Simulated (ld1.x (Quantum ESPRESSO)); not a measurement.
# Scattering properties, PAW potential for zirconium (Zr)

```
Element                 : Zr (Z = 40)
Generator               : ld1.x (Quantum ESPRESSO) 7.5
Type                    : PAW
Functional              : PBE
Relativity              : scalar-relativistic
Frozen core             : [Ar] 3d10
Valence charge          : 12
Reference configuration : 4s2 4p6 4d2 5s2 5p0
Partial waves           : 4s (bound): rcut 1.80, rcutus 2.30 bohr; 5s (bound): rcut 1.80, rcutus 2.30 bohr; 4p (bound): rcut 1.85, rcutus 2.10 bohr; 5p (bound, empty): rcut 1.85, rcutus 2.10 bohr; 4d (bound): rcut 2.25, rcutus 3.00 bohr; 4d channel at 1.8 Ry: rcut 2.25, rcutus 3.00 bohr; 4f channel at 0.3 Ry: rc 2.60 bohr
Local potential         : the f channel
Core correction         : Bessel-smoothed model core, default radius (core density twice the valence density)
Augmentation charge     : PSQ, inside the norm-conserving radii
```

The phase is arctan(r·u′/u) with u = r·R(r), unwrapped; energies in Ry, scanned from -6 to 5 Ry. A pole is an energy at which the radial function vanishes at the test radius. The pseudo phase is shifted by a multiple of π to meet the all-electron one at the reference energy, and phase errors are pseudo minus all-electron; the curves can meet again beyond the range given. Levels narrower than the energy grid can be missing from the lists of poles.

```json
{"channel": "s", "radius (bohr)": "3.25", "reference energy (Ry)": "-0.33", "poles, all-electron": "-4.00, 1.17", "poles, pseudo": "-4.00, 1.14, 4.82", "unbroken range about the reference energy with phases within 0.05 rad": "below 2.4", "phase error 1 Ry above the reference energy (rad)": "-0.002"}
{"channel": "p", "radius (bohr)": "3.25", "reference energy (Ry)": "-0.11", "poles, all-electron": "-2.35, 2.06", "poles, pseudo": "-2.35, 2.04", "unbroken range about the reference energy with phases within 0.05 rad": "below 4.0", "phase error 1 Ry above the reference energy (rad)": "-0.001"}
{"channel": "d", "radius (bohr)": "3.25", "reference energy (Ry)": "-0.26", "poles, all-electron": "0.03, 3.77", "poles, pseudo": "0.03, 3.71", "unbroken range about the reference energy with phases within 0.05 rad": "the whole range", "phase error 1 Ry above the reference energy (rad)": "-0.001"}
{"channel": "f", "radius (bohr)": "3.25", "reference energy (Ry)": "0.30", "poles, all-electron": "2.22", "poles, pseudo": "2.28", "unbroken range about the reference energy with phases within 0.05 rad": "below 2.9", "phase error 1 Ry above the reference energy (rad)": "+0.013"}
```

Phases in the s channel:

```json
{"E (Ry)": "-6.00", "all-electron": "1.436", "pseudo": "1.436"}
{"E (Ry)": "-5.74", "all-electron": "1.433", "pseudo": "1.433"}
{"E (Ry)": "-5.48", "all-electron": "1.429", "pseudo": "1.429"}
{"E (Ry)": "-5.22", "all-electron": "1.424", "pseudo": "1.424"}
{"E (Ry)": "-4.96", "all-electron": "1.419", "pseudo": "1.419"}
{"E (Ry)": "-4.70", "all-electron": "1.413", "pseudo": "1.413"}
{"E (Ry)": "-4.44", "all-electron": "1.406", "pseudo": "1.406"}
{"E (Ry)": "-4.18", "all-electron": "1.390", "pseudo": "1.390"}
{"E (Ry)": "-3.92", "all-electron": "-1.714", "pseudo": "-1.714"}
{"E (Ry)": "-3.66", "all-electron": "-1.742", "pseudo": "-1.742"}
{"E (Ry)": "-3.40", "all-electron": "-1.754", "pseudo": "-1.754"}
{"E (Ry)": "-3.14", "all-electron": "-1.765", "pseudo": "-1.765"}
{"E (Ry)": "-2.88", "all-electron": "-1.778", "pseudo": "-1.778"}
{"E (Ry)": "-2.62", "all-electron": "-1.792", "pseudo": "-1.792"}
{"E (Ry)": "-2.36", "all-electron": "-1.809", "pseudo": "-1.809"}
{"E (Ry)": "-2.10", "all-electron": "-1.831", "pseudo": "-1.831"}
{"E (Ry)": "-1.84", "all-electron": "-1.859", "pseudo": "-1.859"}
{"E (Ry)": "-1.58", "all-electron": "-1.897", "pseudo": "-1.897"}
{"E (Ry)": "-1.32", "all-electron": "-1.952", "pseudo": "-1.953"}
{"E (Ry)": "-1.06", "all-electron": "-2.041", "pseudo": "-2.042"}
{"E (Ry)": "-0.80", "all-electron": "-2.206", "pseudo": "-2.207"}
{"E (Ry)": "-0.54", "all-electron": "-2.582", "pseudo": "-2.583"}
{"E (Ry)": "-0.28", "all-electron": "-3.419", "pseudo": "-3.419"}
{"E (Ry)": "-0.02", "all-electron": "-4.121", "pseudo": "-4.122"}
{"E (Ry)": "0.24", "all-electron": "-4.412", "pseudo": "-4.413"}
{"E (Ry)": "0.50", "all-electron": "-4.550", "pseudo": "-4.552"}
{"E (Ry)": "0.76", "all-electron": "-4.631", "pseudo": "-4.634"}
{"E (Ry)": "1.02", "all-electron": "-4.686", "pseudo": "-4.690"}
{"E (Ry)": "1.28", "all-electron": "-4.729", "pseudo": "-4.735"}
{"E (Ry)": "1.54", "all-electron": "-4.766", "pseudo": "-4.774"}
{"E (Ry)": "1.80", "all-electron": "-4.800", "pseudo": "-4.812"}
{"E (Ry)": "2.06", "all-electron": "-4.834", "pseudo": "-4.855"}
{"E (Ry)": "2.32", "all-electron": "-4.874", "pseudo": "-4.910"}
{"E (Ry)": "2.58", "all-electron": "-4.922", "pseudo": "-4.992"}
{"E (Ry)": "2.84", "all-electron": "-4.989", "pseudo": "-5.150"}
{"E (Ry)": "3.10", "all-electron": "-5.093", "pseudo": "-5.595"}
{"E (Ry)": "3.36", "all-electron": "-5.287", "pseudo": "-6.821"}
{"E (Ry)": "3.62", "all-electron": "-5.736", "pseudo": "-7.441"}
{"E (Ry)": "3.88", "all-electron": "-6.612", "pseudo": "-7.636"}
{"E (Ry)": "4.14", "all-electron": "-7.214", "pseudo": "-7.730"}
{"E (Ry)": "4.40", "all-electron": "-7.464", "pseudo": "-7.788"}
{"E (Ry)": "4.66", "all-electron": "-7.587", "pseudo": "-7.831"}
{"E (Ry)": "4.92", "all-electron": "-7.659", "pseudo": "-7.867"}
```

Cost: the calculation behind this took 2.8 s of wall time on one thread (processor not recorded).
